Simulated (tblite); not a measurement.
Compound: C4H9BBrN3.
Atom-mapped SMILES: `[CH2:1]=[N:2][C@@H:3](/[CH:4]=[CH:5]/[Br:6])[B:7]([NH2:8])[NH2:9]` (hydrogens: H10, H11 on C1; H12 on C3; H13 on C4; H14 on C5; H15, H16 on N8; H17, H18 on N9)

Computed with GFN2-xTB (tblite), gas phase: L-BFGS steps from a force-field or distance-geometry start until the largest atomic force falls under 0.01 eV/Å.

Step 70: E = -740.7523 eV
```
atom  x, y, z in Å  |  force x, y, z in eV/Å
C1      2.4124    0.3997    1.1044   -0.023   0.043  -0.021
N2      1.6664    0.1150    0.1416    0.006   0.049  -0.060
C3      0.2412    0.2636    0.2419    0.030  -0.009  -0.008
C4     -0.1724    1.1551   -0.8869   -0.007  -0.006   0.018
C5     -0.9262    2.2277   -0.7447   -0.056  -0.035   0.039
Br6    -1.4497    3.2900   -2.2223   -0.035   0.063  -0.071
B7     -0.5130   -1.1712    0.0490   -0.010  -0.010   0.028
N8     -1.2914   -1.6684    1.1021   -0.047   0.025   0.035
N9     -0.4158   -1.8512   -1.1662    0.006  -0.050   0.067
H10     2.0636    0.7406    2.0885   -0.020   0.001  -0.031
H11     3.4838    0.3373    0.9673   -0.061  -0.132   0.019
H12    -0.0514    0.7160    1.2086   -0.006   0.023  -0.050
H13     0.1970    0.8851   -1.8649    0.070  -0.051   0.037
H14    -1.3418    2.5769    0.1839   -0.002   0.016   0.085
H15    -1.8268   -2.5181    1.0515    0.059   0.006  -0.065
H16    -1.4226   -1.1914    1.9754    0.044   0.033  -0.010
H17     0.1767   -1.5504   -1.9172    0.019  -0.008   0.012
H18    -0.8387   -2.7499   -1.3239    0.031   0.044  -0.024
```

Step 71: E = -740.7555 eV
```
atom  x, y, z in Å  |  force x, y, z in eV/Å
C1      2.4098    0.3850    1.1073   -0.015   0.031  -0.038
N2      1.6652    0.1159    0.1385   -0.009   0.070  -0.021
C3      0.2400    0.2685    0.2375    0.040   0.029   0.013
C4     -0.1771    1.1610   -0.8875    0.015  -0.020   0.000
C5     -0.9310    2.2335   -0.7457   -0.055  -0.056   0.068
Br6    -1.4728    3.2811   -2.2238   -0.038   0.094  -0.107
B7     -0.5110   -1.1652    0.0473    0.003  -0.033   0.014
N8     -1.2851   -1.6608    1.1042   -0.050  -0.006  -0.029
N9     -0.4059   -1.8499   -1.1642   -0.027  -0.101   0.062
H10     2.0634    0.7170    2.0955   -0.030  -0.004  -0.050
H11     3.4808    0.3145    0.9709   -0.056  -0.123   0.021
H12    -0.0555    0.7184    1.2033    0.013   0.040  -0.011
H13     0.1905    0.8876   -1.8645    0.062  -0.046   0.000
H14    -1.3405    2.5872    0.1839   -0.006   0.008   0.093
H15    -1.8176   -2.5130    1.0527    0.062   0.037  -0.027
H16    -1.4236   -1.1717    1.9688    0.024   0.012   0.019
H17     0.1802   -1.5478   -1.9195    0.036   0.004   0.014
H18    -0.8185   -2.7548   -1.3164    0.031   0.064  -0.021
```

Step 72: E = -740.7595 eV
```
atom  x, y, z in Å  |  force x, y, z in eV/Å
C1      2.4053    0.3694    1.1083    0.029   0.015  -0.005
N2      1.6628    0.1142    0.1353   -0.067   0.070  -0.063
C3      0.2385    0.2744    0.2324    0.032   0.066   0.031
C4     -0.1818    1.1679   -0.8884    0.028  -0.018  -0.009
C5     -0.9376    2.2393   -0.7451   -0.044  -0.072   0.063
Br6    -1.4986    3.2736   -2.2262   -0.028   0.098  -0.096
B7     -0.5095   -1.1588    0.0457    0.029  -0.039  -0.005
N8     -1.2785   -1.6522    1.1064   -0.033  -0.027  -0.107
N9     -0.3951   -1.8479   -1.1618   -0.035  -0.117   0.047
H10     2.0589    0.6970    2.0973   -0.034   0.005  -0.033
H11     3.4750    0.2820    0.9757   -0.038  -0.102   0.025
H12    -0.0614    0.7231    1.1957    0.039   0.054   0.048
H13     0.1876    0.8904   -1.8626    0.039  -0.027  -0.049
H14    -1.3395    2.5976    0.1868   -0.009  -0.008   0.069
H15    -1.8041   -2.5085    1.0557    0.042   0.043   0.014
H16    -1.4215   -1.1509    1.9618   -0.007   0.000   0.075
H17     0.1901   -1.5475   -1.9182    0.044   0.020   0.019
H18    -0.7993   -2.7567   -1.3106    0.012   0.039  -0.021
```

**Question.** Estimate the geometry and energy of step 73. (The exact step hangs on the optimiser's Hessian estimate; all steps are aligned on step 72, rigid shifts and turns removed.)

**Answer.** E = -740.7629 eV, largest force 0.178 eV/Å
```
atom  x, y, z in Å  |  force x, y, z in eV/Å
C1      2.4019    0.3466    1.1136   -0.093  -0.044  -0.126
N2      1.6611    0.1230    0.1278    0.045   0.111   0.131
C3      0.2385    0.2865    0.2255   -0.001   0.092   0.038
C4     -0.1907    1.1778   -0.8922    0.029  -0.016  -0.047
C5     -0.9496    2.2470   -0.7462   -0.041  -0.048   0.027
Br6    -1.5375    3.2647   -2.2361    0.004   0.054  -0.001
B7     -0.5046   -1.1500    0.0435    0.054  -0.030  -0.022
N8     -1.2713   -1.6397    1.1065   -0.013  -0.029  -0.149
N9     -0.3804   -1.8463   -1.1583   -0.031  -0.130   0.030
H10     2.0543    0.6503    2.1114   -0.019  -0.005  -0.100
H11     3.4698    0.2423    0.9822   -0.024  -0.073   0.032
H12    -0.0650    0.7347    1.1866    0.060   0.052   0.093
H13     0.1743    0.8926   -1.8664    0.005   0.001  -0.056
H14    -1.3363    2.6139    0.1909   -0.009  -0.029  -0.009
H15    -1.7904   -2.4997    1.0595    0.022   0.039   0.041
H16    -1.4154   -1.1283    1.9546   -0.037  -0.009   0.118
H17     0.2086   -1.5492   -1.9132    0.038   0.023   0.023
H18    -0.7761   -2.7599   -1.3014    0.009   0.042  -0.023
```

The energy changes by -0.0035 eV. The first-order estimate −F·Δx gives -0.0056 eV and the mean of the old and new forces, exact on a quadratic surface, -0.0034 eV. The step makes an angle of 81° with the force vector and moves no atom by more than 0.049 Å.

What follows is the cost of the whole relaxation. Time: 1.6 s of wall time. Hardware: one thread, Arm Neoverse V1 (aarch64), no GPU, shared host with 32 logical CPUs at a one-minute load of 18.
